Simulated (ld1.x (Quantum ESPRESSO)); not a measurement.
# Ag PAW: all-electron and pseudo phase curves

| Property | Result |
| --- | --- |
| Element | silver |
| Generator | ld1.x (Quantum ESPRESSO) 7.5 |
| Type | PAW |
| Functional | LDA (PZ) |
| Relativity | fully relativistic |
| Frozen core | [Ar] 3d10 |
| Valence charge | 19 |
| Reference configuration | 4s2 4p6 4d10 5s1 5p0 |
| Partial waves | 4s (bound): rcut 1.25, rcutus 1.60 bohr; 5s (bound): rcut 1.25, rcutus 1.60 bohr; 4p (bound): rcut 1.35, rcutus 1.80 bohr; 5p (bound, empty): rcut 1.35, rcutus 1.80 bohr; 4d (bound): rcut 1.10, rcutus 1.40 bohr; 4d channel at -0.05 Ry: rcut 1.10, rcutus 1.40 bohr; 4f channel at 0.05 Ry: rcut 1.60, rcutus 1.85 bohr; 4f channel at 2 Ry: rcut 1.60, rcutus 1.85 bohr |
| Local potential | all-electron potential smoothed inside 1.40 bohr (lloc = -1) |
| Core correction | a·sin(br)/r model core, default radius (ld1.x builds one for every PAW set, though the input has nlcc=.false.) |
| Augmentation charge | BESSEL, radius 1.05 bohr |

Open shells are filled in proportion to 2j + 1 (rel_dist='average').

The phase is arctan(r·u′/u) with u = r·R(r), unwrapped; energies in Ry, scanned from -9 to 5 Ry. A pole is an energy at which the radial function vanishes at the test radius. The pseudo phase is shifted by a multiple of π to meet the all-electron one at the reference energy, and phase errors are pseudo minus all-electron; the curves can meet again beyond the range given. Levels narrower than the energy grid can be missing from the lists of poles.

**Question.** For each channel, where are the poles, and over which energies does the pseudopotential scatter like the atom?

**Answer.**

| channel | radius (bohr) | reference energy (Ry) | poles, all-electron | poles, pseudo | unbroken range about the reference energy with phases within 0.05 rad | phase error 1 Ry above the reference energy (rad) |
| --- | --- | --- | --- | --- | --- | --- |
| s | 2.00 | -0.35 | -6.88 | -6.88 | the whole range | +0.001 |
| p1/2 | 2.00 | -0.07 | -4.37 | -4.23 | -3.6 to 1.2 | -0.024 |
| p3/2 | 2.00 | -0.06 | -3.94 | -5.00, -3.96 | -4.3 to 1.4 | -0.013 |
| d3/2 | 2.00 | -0.59 | 0.21 | 0.21 | the whole range | -0.000 |
| d5/2 | 2.00 | -0.55 | 0.29 | 0.29 | the whole range | -0.000 |
| f5/2 | 2.00 | 0.05 | 4.94 | none | the whole range | -0.000 |
| f7/2 | 2.00 | 0.05 | 4.95 | none | the whole range | +0.000 |

The ghost test of this file was not conclusive.

Phases in the s channel:

```
E (Ry)  all-electron  pseudo
 -9.00         1.373   1.373
 -8.52         1.360   1.360
 -8.04         1.339   1.339
 -7.56         1.287   1.288
 -7.08        -0.276  -0.276
 -6.60        -1.691  -1.691
 -6.12        -1.744  -1.744
 -5.64        -1.770  -1.770
 -5.16        -1.790  -1.789
 -4.68        -1.808  -1.808
 -4.20        -1.828  -1.828
 -3.72        -1.850  -1.850
 -3.24        -1.876  -1.876
 -2.76        -1.909  -1.909
 -2.28        -1.950  -1.950
 -1.80        -2.005  -2.005
 -1.32        -2.084  -2.084
 -0.84        -2.203  -2.203
 -0.36        -2.400  -2.400
  0.12        -2.744  -2.744
  0.60        -3.280  -3.280
  1.08        -3.804  -3.803
  1.56        -4.133  -4.132
  2.04        -4.321  -4.320
  2.52        -4.437  -4.436
  3.00        -4.514  -4.513
  3.48        -4.569  -4.568
  3.96        -4.611  -4.609
  4.44        -4.644  -4.643
  4.92        -4.672  -4.670
```

Run time: the calculation behind this took 2.8 s of wall time on one thread (processor not recorded).
